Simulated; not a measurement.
Intended: H$_{12}$O$_{6}$Ti, charge +3, doublet, at a GFN2-xTB geometry (such geometries of metal compounds can be far from the true shape), the program with CAM-B3LYP/STO-3G.

Here is a job for the program.
Input:
```yaml
crystal:
  periodic: [false, false, false]
  atoms:
    - {symbol: Ti, position_ang: [0.00000000, -0.00000000, 0.00000000]}
    - {symbol: O, position_ang: [-0.62795870, 1.69434690, -0.91677950]}
    - {symbol: H, position_ang: [-1.52378457, 2.08531234, -0.97029631]}
    - {symbol: H, position_ang: [-0.07297740, 2.32338839, -1.42299588]}
    - {symbol: O, position_ang: [1.55687199, 1.05393829, 0.75564005]}
    - {symbol: H, position_ang: [1.51375231, 1.93929188, 1.17306331]}
    - {symbol: H, position_ang: [2.50792783, 0.82637641, 0.79957606]}
    - {symbol: O, position_ang: [1.04511822, -0.45152455, -1.67615085]}
    - {symbol: H, position_ang: [1.96574695, -0.76859606, -1.77680075]}
    - {symbol: H, position_ang: [0.72000546, -0.39573026, -2.59872397]}
    - {symbol: O, position_ang: [-1.04511822, 0.45152455, 1.67615085]}
    - {symbol: H, position_ang: [-1.96574695, 0.76859606, 1.77680075]}
    - {symbol: H, position_ang: [-0.72000546, 0.39573026, 2.59872397]}
    - {symbol: O, position_ang: [-1.55687199, -1.05393829, -0.75564005]}
    - {symbol: H, position_ang: [-1.51375231, -1.93929188, -1.17306331]}
    - {symbol: H, position_ang: [-2.50792783, -0.82637641, -0.79957606]}
    - {symbol: O, position_ang: [0.62795870, -1.69434690, 0.91677950]}
    - {symbol: H, position_ang: [0.07297740, -2.32338839, 1.42299588]}
    - {symbol: H, position_ang: [1.52378457, -2.08531234, 0.97029631]}
basis:
  gaussian:
    orbitals: STO-3G
hamiltonian:
  xc: cam_b33lyp
total_charge: 3
magnetization: {spin_polarized: true, initial_magnetization: 1}
```

It wrote (shortened):

```
Error: YAML parse error: error: line 27 column 7: hamiltonian.xc: unknown variant `cam_b33lyp`, expected one of `lda`, `lda-pw`, `pw92`, `pbe`, `pbesol`, `rpbe`, `revpbe`, `blyp`, `pbe0`, `revpbe0`, `b3lyp`, `b3lyp5`, `hse06`, `wpbeh`, `hiss`, `lc_wpbe`, `cam_b3lyp`, `hf`, `r2scan`, `r2scanh`, `r2scan0`, `r2scan50`
  --> <input>:27:7
   |
25 |     orbitals: STO-3G
26 | hamiltonian:
27 |   xc: cam_b33lyp
   |       ^ hamiltonian.xc: unknown variant `cam_b33lyp`, expected one of `lda`, `lda-pw`, `pw92`, `pbe`, `pbesol`, `rpbe`, `revpbe`, `blyp`, `pbe0`, `revpbe0`, `b3lyp`, `b3lyp5`, `hse06`, `wpbeh`, `hiss`, `lc_wpbe`, `cam_b3lyp`, `hf`, `r2scan`, `r2scanh`, `r2scan0`, `r2scan50`
28 | total_charge: 3
29 | magnetization: {spin_polarized: true, initial_magnetization: 1}
   |
```

**Question.** Diagnose this run.

**Answer.** The functional is misspelt as cam_b33lyp. The program stops before any SCF cycle: `Error: YAML parse error: error: line 27 column 7: hamiltonian.xc: unknown variant 'cam_b33lyp', expected one of 'lda', 'lda-pw', 'pw92', 'pbe', 'pbesol', 'rpbe', 'revpbe', 'blyp', 'pbe0', 'revpbe0', 'b3lyp', 'b3lyp5', 'hse06', 'wpbeh', 'hiss', 'lc_wpbe', 'cam_`. Mend: type cam_b3lyp.
Input:
```diff
 hamiltonian:
-  xc: cam_b33lyp
+  xc: cam_b3lyp
 total_charge: 3
```
The mended run converges to -1292.12443 Eh.
